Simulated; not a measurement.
Input:

Input:
```yaml
crystal:
  periodic: [false, false, false]
  atoms:
    - {symbol: N, position_ang: [-0.00000000, -0.00000000, -1.01096879]}
    - {symbol: P, position_ang: [0.00000000, 0.00000000, 0.47178544]}
basis:
  gaussian:
    orbitals: 6-31G
magnetization: {spin_polarized: false}
correlation: {method: ccsd_t, electrons: outside_noble_gas}
```

Task: Which total energy does the run end on?

Result: -395.24993 Eh (CCSD(T)/6-31G). The basis has 22 functions.

The program attaches cautions to this result: large difference.
